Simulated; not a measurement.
The numbers below are computed, except where a source is named.
Ba II, 55 electrons, occupied as [Kr] 4d10 5s1.5 5p6 6s1.5 (fractional occupations, a model configuration). Code: a radial shooting solver on a logarithmic mesh with Libxc functionals. Model: scalar-relativistic Kohn-Sham, B86b exchange with PBE correlation, spin-polarised, spherical densities, finite nucleus; open shells are filled with parallel spins first (spin-orbit coupling, left out, can overturn this in heavy ions); Fermi nuclear charge, rms radius 4.8378 fm.

Local quantities along the radius. ELF = 1/(1 + alpha^2) is the electron localisation function; alpha = (tau - tau_W)/tau_unif compares the Pauli kinetic energy density with that of the uniform gas (summed over spins). tau is taken from the large components.

r (bohr)	ELF	alpha
0.001641	0.999	0.02455
0.002224	0.999	0.02621
0.003014	0.999	0.02924
0.004084	0.999	0.03447
0.00558	0.998	0.04389
0.007562	0.996	0.06081
0.01025	0.991	0.09445
0.01389	0.972	0.1689
0.01882	0.890	0.3515
0.02551	0.616	0.7899
0.03458	0.340	1.392
0.04686	0.402	1.220
0.06351	0.672	0.6994
0.08607	0.738	0.5966
0.1176	0.466	1.071
0.1594	0.358	1.340
0.216	0.682	0.6826
0.2927	0.722	0.6200
0.3967	0.237	1.792
0.5376	0.497	1.007
0.7286	0.763	0.5566
0.9875	0.434	1.141
1.338	0.322	1.450
1.814	0.716	0.6293
2.458	0.449	1.108
3.358	0.151	2.371
4.551	0.706	0.6458
6.168	0.987	0.1143
8.36	0.999	0.02518
11.33	1.000	0.006600

On this mesh the ELF has minima near r = 0.040, 0.14, 0.46, 1.1, 3.4 bohr, which separate the shells, and maxima near 0.0010 (1.00), 0.074 (0.74), 0.25 (0.76), 0.73 (0.76), 1.8 (0.72).

Timing: the run behind this needed 0.23 s of wall time on one thread (processor not recorded).
